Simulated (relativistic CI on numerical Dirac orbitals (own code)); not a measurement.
# Forbidden lines of Bk³¹⁺

These numbers are calculated, not measured: Dirac-Coulomb-Breit CI, orbitals from a KLI potential per configuration, a model potential for QED, unscaled Slater integrals (own radial code, finite nucleus).

CI space (outside the closed core [Kr] 4d10): 4f14 5s2 5p4, 4f14 5s 5p5, 4f14 5s2 5p3 5d, 4f14 5p6, 4f14 5s 5p4 5d, 4f14 5s2 5p3 5f, 4f14 5s2 5p3 5g, 4f14 5s 5p4 5f, 4f13 5s2 5p5, 4f14 5p5 5d, 4f14 5s 5p3 5d2, 4f14 5s2 5p3 6s, 4f14 5s 5p4 5g, 4f14 5s2 5p2 5d 5f, 4f14 5s2 5p3 6p, 4f14 5p5 5f, 4f13 5s2 5p4 5d, 4f14 5p5 6s, 4f14 5s 5p3 5d 6s, 4f14 5s 5p4 6s, 4f14 5s2 5p3 6d, 4f14 5s2 5p2 5f 6s, 4f14 5s2 5p2 5d2, 4f14 5s2 5p 5d3, 4f14 5s 5p2 5d3, 4f14 5s2 5p 5d2 5f, 4f14 5s2 5p 5d2 5g, 4f14 5s 5p2 5d2 5f, 4f14 5p4 5d2, 4f14 5p3 5d3, 4f14 5p3 5d2 5f, 4f14 5p3 5d2 5g, 4f14 5s2 5p2 6s2, 4f14 5s2 5p 5d 6s2, 4f14 5s 5p2 5d 6s2, 4f14 5s2 5p 5f 6s2, 4f14 5s2 5p 5g 6s2, 4f14 5s 5p2 5f 6s2. Double excitations out of closed p, d and f shells are left out; levels of such configurations are missing from the list, as are those of other unlisted configurations, and high levels can miss mixing partners. These lack a partner that the ground configuration has and come out too high: 4f13 5s2 5p4 5d, 4f14 5s2 5p3 6s, 4f14 5s 5p4 5g, 4f14 5s2 5p3 6p, 4f14 5s 5p4 6s.

```
λ vac (Å)                       Lower                        Upper  Type   A (s⁻¹)  E lower (eV)  E upper (eV)
   34.960       4f14 5s2 5p4 3P_1 [3]      4f13 5s2 5p5 3D_3 [298]    E2  5.71e+07        95.836       450.480
   35.421       4f14 5s2 5p4 3P_2 [1]      4f13 5s2 5p5 3F_4 [101]    E2  7.90e+07         0.000       350.026
   42.100   4f14 5s2 5p3 5d 3F°_4 [9]  4f14 5s 5p3 5d2 5G°_6 [251]    E2  6.46e+08       135.820       430.317
   91.286       4f14 5s2 5p4 3P_2 [1]    4f14 5s2 5p3 5d 3F°_4 [9]    M2  4.65e+03         0.000       135.820
   121.60  4f14 5s2 5p3 5d 5D°_4 [25]   4f14 5s2 5p3 5d 3F°_4 [84]    M1  6.01e+06       227.751       329.713
   121.69  4f14 5s2 5p3 5d 3D°_3 [26]   4f14 5s2 5p3 5d 3F°_4 [84]    M1  1.52e+06       227.826       329.713
   122.21       4f14 5s2 5p4 3P_1 [3]       4f14 5s2 5p4 3P_0 [15]    M1  1.74e+07        95.836       197.288
   125.37       4f14 5s2 5p4 3P_2 [1]        4f14 5s2 5p4 1D_2 [4]    E2  1.40e+06         0.000        98.898
   125.37       4f14 5s2 5p4 3P_2 [1]        4f14 5s2 5p4 1D_2 [4]    M1  4.06e+06         0.000        98.898
   126.01       4f14 5s2 5p4 1D_2 [4]       4f14 5s2 5p4 3P_0 [15]    E2  4.20e+06        98.898       197.288
   126.28   4f14 5s2 5p3 5d 3D°_2 [5]   4f14 5s2 5p3 5d 3G°_4 [20]    E2  3.52e+05       117.584       215.764
   126.47  4f14 5s2 5p3 5d 3F°_4 [28]   4f14 5s2 5p3 5d 3F°_4 [84]    E2  6.22e+05       231.675       329.713
   126.47  4f14 5s2 5p3 5d 3F°_4 [28]   4f14 5s2 5p3 5d 3F°_4 [84]    M1  8.61e+05       231.675       329.713
   127.81  4f14 5s2 5p3 5d 3G°_5 [29]   4f14 5s2 5p3 5d 3F°_4 [84]    E2  1.12e+06       232.706       329.713
   127.81  4f14 5s2 5p3 5d 3G°_5 [29]   4f14 5s2 5p3 5d 3F°_4 [84]    M1  1.69e+06       232.706       329.713
   127.97   4f14 5s2 5p3 5d 3F°_4 [9]   4f14 5s2 5p3 5d 3G°_5 [29]    E2  7.75e+05       135.820       232.706
   127.97   4f14 5s2 5p3 5d 3F°_4 [9]   4f14 5s2 5p3 5d 3G°_5 [29]    M1  1.27e+06       135.820       232.706
   129.35   4f14 5s2 5p3 5d 3F°_4 [9]   4f14 5s2 5p3 5d 3F°_4 [28]    E2  5.55e+05       135.820       231.675
   129.35   4f14 5s2 5p3 5d 3F°_4 [9]   4f14 5s2 5p3 5d 3F°_4 [28]    M1  7.60e+05       135.820       231.675
   129.37       4f14 5s2 5p4 3P_2 [1]        4f14 5s2 5p4 3P_1 [3]    E2  9.11e+05         0.000        95.836
   129.37       4f14 5s2 5p4 3P_2 [1]        4f14 5s2 5p4 3P_1 [3]    M1  6.59e+06         0.000        95.836
   129.79   4f14 5s2 5p3 5d 3F°_3 [8]   4f14 5s2 5p3 5d 3G°_4 [20]    E2  7.94e+05       120.235       215.764
   129.79   4f14 5s2 5p3 5d 3F°_3 [8]   4f14 5s2 5p3 5d 3G°_4 [20]    M1  1.19e+06       120.235       215.764
   132.45  4f14 5s2 5p3 5d 3D°_2 [10]   4f14 5s2 5p3 5d 3F°_4 [28]    E2  4.57e+05       138.067       231.675
   134.01       4f14 5s2 5p4 1S_0 [2]        4f14 5s2 5p4 1D_2 [4]    E2  3.02e+05         6.379        98.898
   134.87   4f14 5s2 5p3 5d 3F°_4 [9]   4f14 5s2 5p3 5d 5D°_4 [25]    E2  2.02e+05       135.820       227.751
   134.87   4f14 5s2 5p3 5d 3F°_4 [9]   4f14 5s2 5p3 5d 5D°_4 [25]    M1  5.01e+06       135.820       227.751
   138.60       4f14 5s2 5p4 1S_0 [2]        4f14 5s2 5p4 3P_1 [3]    M1  2.25e+06         6.379        95.836
   139.12  4f14 5s2 5p3 5d 1F°_3 [34]   4f14 5s2 5p3 5d 3F°_4 [84]    M1  6.42e+05       240.591       329.713
   143.33  4f14 5s2 5p3 5d 3D°_3 [11]   4f14 5s2 5p3 5d 3G°_5 [29]    E2  2.43e+05       146.205       232.706
   145.06  4f14 5s2 5p3 5d 3D°_3 [11]   4f14 5s2 5p3 5d 3F°_4 [28]    E2  5.26e+04       146.205       231.675
   145.06  4f14 5s2 5p3 5d 3D°_3 [11]   4f14 5s2 5p3 5d 3F°_4 [28]    M1  5.53e+05       146.205       231.675
   150.66  4f14 5s2 5p3 5d 1F°_3 [38]   4f14 5s2 5p3 5d 3F°_4 [84]    M1  1.61e+06       247.417       329.713
   152.04  4f14 5s2 5p3 5d 3D°_3 [11]   4f14 5s2 5p3 5d 5D°_4 [25]    M1  1.93e+06       146.205       227.751
   795.53   4f14 5s2 5p3 5d 3F°_3 [8]    4f14 5s2 5p3 5d 3F°_4 [9]    M1  2.35e+04       120.235       135.820
   1943.6       4f14 5s2 5p4 3P_2 [1]        4f14 5s2 5p4 1S_0 [2]    E2  5.81e+00         0.000         6.379
```

Terms are leading LS components. Brackets give the number of a level in order of energy, since labels repeat. The list gives strong lines, with weight on those to low levels, among the lowest 400 of 9325 levels, so that lines to higher ones, which can be the strongest, are missing. Levels whose partners in the same complex of configurations lie outside the list can be far off, and so can their lines. Rates are taken at the computed energies, electric ones in the length gauge.

At this charge energies of transitions that change n are usually good to better than 1 %, and those within a shell (Δn = 0) to a few per cent.

LS names give the leading component of a level, which can be under half, so a name can repeat, a term be missing and a line seem to break the LS rules.

Run time: the calculation behind this took 19 s of wall time on one thread of Intel Xeon 6975P-C (Granite Rapids). The host was shared with other jobs, which can slow a run.
